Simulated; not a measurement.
C2H8Cl2HfN2, SMILES `C[NH][Hf]([Cl])([Cl])[NH]C`. Total charge 0; spin multiplicity 1. Hf: def2 effective core potential. The structure was optimised at the PBE0-D4/def2-TZVP level. It is one conformer, not always the lowest.

```xyz
15

C     0.331    2.002    0.533
N     1.285    0.935    0.299
Hf    1.068   -1.046    0.560
Cl    2.686   -2.085   -0.822
Cl    1.176   -1.694    2.835
N    -0.818   -1.390   -0.041
C    -1.535   -0.825   -1.168
H     0.166    2.609   -0.365
H    -0.635    1.580    0.823
H     0.649    2.671    1.340
H     2.179    1.301   -0.008
H    -1.383   -2.070    0.454
H    -1.782   -1.581   -1.922
H    -2.467   -0.338   -0.858
H    -0.920   -0.067   -1.659
```

Q: What is the dipole moment at B3LYP/def2-TZVPP? (Best estimate.)

A: Computed: 3.40 D, with components (-2.28, 2.22, -1.18) D in this frame, pointing from negative to positive charge.

Q: And with PBE, r2SCAN, ωB97M-V? (Estimate.)

A: The calculation gave: PBE 3.42 D, r2SCAN 3.48 D, ωB97M-V 3.30 D.

Q: Give the Mulliken charges with B3LYP, PBE, r2SCAN in def2-TZVPP. (An estimate is asked.)

A: The calculation gave: 
```tsv
atom	B3LYP	PBE	r2SCAN
C1	-0.17	-0.18	-0.03
N2	-0.35	-0.30	-0.39
Hf3	0.80	0.65	0.84
Cl4	-0.31	-0.29	-0.32
Cl5	-0.31	-0.29	-0.32
N6	-0.35	-0.30	-0.39
C7	-0.17	-0.18	-0.03
H8	0.10	0.10	0.06
H9	0.09	0.09	0.05
H10	0.11	0.11	0.07
H11	0.13	0.14	0.15
H12	0.13	0.14	0.15
H13	0.11	0.11	0.07
H14	0.10	0.10	0.06
H15	0.09	0.09	0.05
```

B3LYP here is the variant with VWN-RPA as its local correlation; programs differ in this.

Wall times of runs on this molecule (15 atoms): PBE0-D4/def2-TZVPP single point, 3 s; B97M-V/def2-TZVPP single point, 4.6 s; wB97M-V/def2-TZVPP single point, 5.5 s; PBE0-D4/def2-TZVP relaxation, 50 s; PBE0-D4/def2-TZVP vibrational analysis, 3.1 min. They ran on one NVIDIA H100 GPU, with 2 threads of AMD EPYC 7R13. The hosts and some GPUs were shared, so the times are rough. The program was a development build.
